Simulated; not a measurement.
Consider the formal exchange of groups at the Si–N bond: `C[Si](N)(O)Cl` + CH₄ → `C[Si](C)(O)Cl` + NH₃.

Computed with an electronic-structure code on PBE0-D4/def2-TZVP structures; ΔE is electronic, products minus reactants. CBS: MP2 limit from def2 TZ/QZ plus the TZ coupled-cluster correction, frozen cores. This one scheme is used for every species. DFT in def2-TZVPP. Each species was taken in one conformer, which may not be the lowest.

```
       level  ΔE (kcal/mol)
     BLYP-D4           16.1
HF/CBS(def2)           18.2
```

(1) What does CCSD(T)/CBS give? (Estimate.)

Largest T1 diagnostic among the species: 0.010.

Results:

(1) Computed: +15.7 kcal/mol. The listed levels differ from it by 0.4, 2.5 kcal/mol.

In def2-TZVPP, CCSD(T) changes the Hartree–Fock value by −2.5 kcal/mol (the triples alone add −0.3 kcal/mol) and MP2 changes it by −2.2 kcal/mol. From BLYP to BHLYP (50 % exact exchange), in def2-TZVPP and without D4, ΔE moves by +1.2 kcal/mol. Leaving LDA and LC-ωPBE aside and taking each functional with its dispersion term where it has one, the values, not all of them listed here, spread over 2.6 kcal/mol, from PBE-D4 to BHLYP-D4. LDA lies +1.0 kcal/mol from PBE without D4.

CCSD(T)/CBS has its own doubt, a few kJ/mol and more with outer-core shells, so smaller differences from it don't rank the levels.

Wall times of runs on species here (4 to 12 atoms): BLYP-D4/def2-TZVPP single point (4 runs), 0.25 to 2.3 s each; CCSD(T)/def2-TZVPP single point (4 runs), 0.55 s to 3.1 min each. They ran on 2 to 4 threads of various AMD EPYC and Arm Neoverse processors (where recorded). Some hosts were shared, so the times are rough. The program was a development build.
